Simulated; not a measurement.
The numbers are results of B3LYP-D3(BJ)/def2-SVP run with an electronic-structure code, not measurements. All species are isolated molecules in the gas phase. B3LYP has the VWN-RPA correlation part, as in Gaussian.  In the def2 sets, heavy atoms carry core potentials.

Reference species: adamantane-like cage (HSn)3(tert-butylSn)O6 (neutral, multiplicity 1).

```json
{
 "LUMO": "-1.94 eV",
 "HOMO": "-7.43 eV",
 "dipole_moment": "2.26 D",
 "HOMO–LUMO gap": "5.49 eV"
}
```

After one change: the LUMO hardly moves; the HOMO falls by 0.14 eV; the dipole moment falls by 0.14 D; the HOMO–LUMO gap rises by 0.14 eV.

### Question
What was changed between the two runs? The new species is one of these.
A) adamantane-like cage (HSn)3(vinylSn)O6
B) adamantane-like cage (HSn)3(2,2,2-trifluoroethylSn)O6
C) adamantane-like cage (HSn)3(isopropylSn)O6
D) adamantane-like cage (HSn)3(trifluoromethylSn)O6

### Answer
C, adamantane-like cage (HSn)3(isopropylSn)O6
